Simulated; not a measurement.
Results of a calculation; reference values are marked as such.
Sr3+, 35 electrons, occupied as [Ar] 3d10 4s1 4p5 5p1 (not the ground configuration).

Level of theory: scalar-relativistic Kohn-Sham, r2SCAN, spin-polarised, spherical densities, finite nucleus; open shells are filled with parallel spins first (spin-orbit coupling, left out, can overturn this in heavy ions); meta-GGA in the generalised Kohn-Sham scheme; Fermi nuclear charge, rms radius 4.224 fm (a radial shooting solver on a logarithmic mesh with Libxc functionals).

Energy parts (eV):
part                       energy
total                  -86417.991
kinetic                 88624.916
electron-nucleus      -206774.474
Hartree                 34563.964
exchange-correlation    -2832.397

Orbitals (lengths in bohr, moments of r in powers of bohr):
orbital  occ.  eigenvalue (eV)     <r^2>      <r>
1s up       1        -16017.54  0.002068  0.03917
1s down     1        -16017.14  0.002068  0.03917
2s up       1        -2214.895   0.03502   0.1723
2s down     1        -2214.753   0.03502   0.1723
2p up       3        -1970.442   0.02765   0.1504
2p down     3        -1970.143   0.02766   0.1504
3s up       1        -381.6011    0.2761   0.4905
3s down     1        -381.1743    0.2759   0.4904
3p up       3        -301.7866    0.2885   0.4972
3p down     3        -301.2862    0.2878   0.4969
3d up       5        -170.4839    0.3008   0.4971
3d down     5        -169.8753    0.2981   0.4954
4s up       1         -79.1607     1.896    1.297
4s down     0         -75.2318     1.949    1.313
4p up       3         -58.8552     2.347    1.437
4p down     2         -55.4516     2.428    1.462
5p up       1         -20.3211     13.53    3.491

The highest occupied level is 5p up at -20.321 eV. The configuration is held as typed, so some empty levels lie below it. Spin moment in Bohr magnetons: 3. The spin density at the nucleus is 76.08 e/bohr^3 (1s 0.19, 2s 0.61, 3s 0.82, 4s 74.46). The density falls to 0.001 e/bohr^3 at r = 4.37 bohr. Summed over all electrons, <r^2> = 32.84 bohr^2, which gives a Langevin (diamagnetic) susceptibility term of -26 x 10^-6 cm^3/mol. The electron density at the nucleus is 6.187e+04 e/bohr^3 (large components only).

Timing: the calculation behind this took 0.21 s (wall time) on one thread (processor not recorded).
